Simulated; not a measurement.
`BC1(F)CC1` + `OC([SiH3])[SiH3]` → `BOC([SiH3])[SiH3]` + `FC1CC1`  (ligand exchange at a B–C bond)

Program: an electronic-structure code. Geometries: PBE0-D4/def2-TZVP. ΔE: electronic, gas phase. CCSD(T)/CBS adds triple-zeta CCSD(T) − MP2 to the extrapolated MP2 energy (def2 sets, frozen cores). Each species was taken in one conformer, which may not be the lowest.

```
            species  CCSD(T)/CBS(def2) energy (Eh)
        `BC1(F)CC1`                     -242.29575
 `OC([SiH3])[SiH3]`                     -696.16609
`BOC([SiH3])[SiH3]`                     -721.59521
           `FC1CC1`                     -216.91305
```

(1) Work out ΔE.

Largest T1 diagnostic among the species: 0.014.

Answers

(1) ΔE = (-721.59521) + (-216.91305) − (-242.29575) − (-696.16609) = -0.04642 Eh = -121.9 kJ/mol.

Leaving LDA and LC-ωPBE aside and taking each functional with its dispersion term where it has one, the values, not all of them listed here, spread over 15.0 kJ/mol, from CAM-B3LYP-D4 to revPBE-D4. LDA lies −3.1 kJ/mol from PBE without D4. At CCSD(T), def2-SVP lies −21.9 kJ/mol from the extrapolated value and def2-TZVPP −3.6 kJ/mol.

Wall-clock times of runs on species here (9 to 14 atoms): revPBE-D4/def2-TZVPP single point (4 runs), 1.6 to 3.2 s each; PBE0-D4/def2-TZVP vibrational analysis (4 runs), 61 s to 3.8 min each. They ran on 2 to 4 threads of Arm Neoverse V2 or Intel Xeon Platinum 8488C (where recorded). Some hosts were shared with other jobs. The program was a development build.
